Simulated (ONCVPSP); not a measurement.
Configuration tests for polonium (ONCV)

- Element: Po
- Generator: ONCVPSP 4.0.1
- Type: optimised norm-conserving Vanderbilt (ONCV)
- Functional: LDA (Perdew-Zunger)
- Relativity: scalar-relativistic
- Frozen core: [Kr] 4d10 4f14
- Valence charge: 24
- Reference configuration: 5s2 5p6 5d10 6s2 6p2 (charge +2)
- Partial waves: 5s+6s: rc 1.30 bohr, ncon 4, nbas 8, qcut 9.9 1/bohr, 2 projectors; 5p+6p: rc 1.15 bohr, ncon 4, nbas 8, qcut 13.3 1/bohr, 3 projectors, debl 2.3 Ha; 5d: rc 1.70 bohr, ncon 4, nbas 9, qcut 9.8 1/bohr, 3 projectors, debl 3.6 Ha
- Local potential: polynomial inside 1.15 bohr (lpopt 5, dvloc0 6 Ha)
- Core correction: Teter function, fcfact 2.75, rcfact 1

Energies are relative to the spin-unpolarised reference configuration 5s2 5p6 5d10 6s2 6p2; without spin polarisation the order of configurations can differ from experiment.

| valence configuration | charge | ΔE all-electron (eV) | error AE − PS (meV) |
| --- | --- | --- | --- |
| 5s2 5p6 5d10 6s2 6p4 | 0 | -26.717 | +12 |
| 5s2 5p6 5d10 6s2 6p3 | +1 | -17.285 | +7.8 |
| 5s2 5p6 5d10 6s2 6p1 | +3 | 25.874 | -12 |
| 5s2 5p6 5d10 6s0 6p6 | 0 | -3.244 | +3.6 |

Time and hardware: the ONCVPSP run behind this took 7 s on one thread (processor not recorded).
